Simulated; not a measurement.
Reaction (ligand exchange at the Si–C bond): `O[SiH](O)/C=C/[SiH3]` + `[OH][Ge][O][SiH3]` → `[SiH3][O][Ge][O][SiH3]` + `C=C[SiH](O)O`

Calculated with an electronic-structure code (gas phase, PBE0-D4/def2-TZVP geometries, no zero-point term in ΔE). CBS: MP2 limit from def2 TZ/QZ plus the TZ coupled-cluster correction, frozen cores. Functionals use def2-TZVPP. For Ge outer-core shells are correlated without core-valence functions, which leaves a few kJ/mol of doubt a bond. Scalar relativity is left out up to krypton. Each species was taken in one conformer, which may not be the lowest.

| level | ΔE (kJ/mol) |
| --- | --- |
| r2SCAN-D4 | -99.6 |
| ωB97X-V | -102.4 |

Q: What does CCSD(T)/CBS give? (Estimate.)

A: Computed: -104.1 kJ/mol. The listed levels differ from it by 4.5, 1.7 kJ/mol.

Largest T1 diagnostic among the species: 0.015.

The D4 term adds −3.1 kJ/mol with B3LYP and −1.7 kJ/mol with PBE0; it sums over pairs of atoms, weighted by their polarisabilities, and B3LYP, whose exchange is more repulsive, gets the larger term. In def2-TZVPP, CCSD(T) changes the Hartree–Fock value by +18.3 kJ/mol (the triples alone add +2.7 kJ/mol) and MP2 changes it by +17.5 kJ/mol. From PBE to PBE0 (25 % exact exchange), in def2-TZVPP and without D4, ΔE moves by −6.5 kJ/mol.

B3LYP here is the variant with VWN-RPA as its local correlation; programs differ in this.

CCSD(T)/CBS has its own doubt, a few kJ/mol and more with outer-core shells, so smaller differences from it don't rank the levels.

Wall times of runs on species here (8 to 14 atoms): PBE0-D4/def2-TZVPP single point (4 runs), 2.4 to 29 s each on 2 to 4 threads, plus one NVIDIA H100 GPU for 2 of the runs; PBE0-D4/def2-TZVP vibrational analysis (3 runs), 82 s to 2.3 min each on 2 to 4 threads, plus one NVIDIA H100 GPU for one of the runs. They ran on various AMD EPYC and Arm Neoverse processors. The hosts and some GPUs were shared, and the program was a development build.
